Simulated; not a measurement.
Consider the ligand exchange at a Ti–N bond: `CC(C)[NH][Ti]([Cl])([Cl])[Cl]` + `C[SeH]` → `C[Se][Ti]([Cl])([Cl])[Cl]` + `CC(C)N`.

Program: an electronic-structure code. Geometries: PBE0-D4/def2-TZVP. ΔE: electronic, gas phase. CCSD(T)/CBS is the MP2 limit (def2-TZVPP, def2-QZVPP) plus CCSD(T) − MP2 in def2-TZVPP, frozen cores. DFT in def2-TZVPP. HSE06 is defined as in plane-wave codes. For Se, Ti outer-core shells are correlated without core-valence functions, which leaves a few kJ/mol of doubt a bond. Scalar relativity is left out up to krypton. Each species was taken in one conformer, which may not be the lowest.

| level | ΔE (kJ/mol) |
| --- | --- |
| PBE0-D4 | -13.4 |
| HSE06-D4 | -14.2 |
| PBE0 | -16.7 |
| r2SCAN0 | -14.6 |
| HF/def2-SVP | 16.9 |
| CCSD/def2-SVP | 18.4 |
| HF/def2-QZVPP | 0.3 |
| MP2/def2-QZVPP | -23.1 |

(1) What does CCSD(T)/CBS give? (Estimate.)

Largest T1 diagnostic among the species: 0.025, so the coupled-cluster value is less sure than usual.

## Answers

(1) The calculation gave: -11.1 kJ/mol. The listed levels differ from it by -2.3, -3.1, -5.6, -3.5, 28.0, 29.5, 11.4, -12.0 kJ/mol.

At CCSD(T), def2-SVP lies +20.2 kJ/mol from the extrapolated value and def2-TZVPP +3.0 kJ/mol. From PBE to PBE0 (25 % exact exchange), in def2-TZVPP and without D4, ΔE moves by +4.6 kJ/mol. In def2-TZVPP, CCSD(T) changes the Hartree–Fock value by −9.0 kJ/mol (the triples alone add −7.3 kJ/mol) and MP2 changes it by −22.1 kJ/mol.

CCSD(T)/CBS has its own doubt, a few kJ/mol and more with outer-core shells, so smaller differences from it don't rank the levels.

Wall-clock times of runs on species here (6 to 16 atoms): PBE0-D4/def2-TZVPP single point (4 runs), 1.5 to 12 s each on 2 to 5 threads, plus one NVIDIA H100 GPU for 2 of the runs; PBE0-D4/def2-TZVP vibrational analysis (4 runs), 43 s to 4.6 min each on 2 to 5 threads, plus one NVIDIA H100 GPU for 2 of the runs. They ran on AMD EPYC 7R13 or Arm Neoverse V2 (where recorded). Some hosts and some GPUs were shared, so the times are rough. The program was a development build.
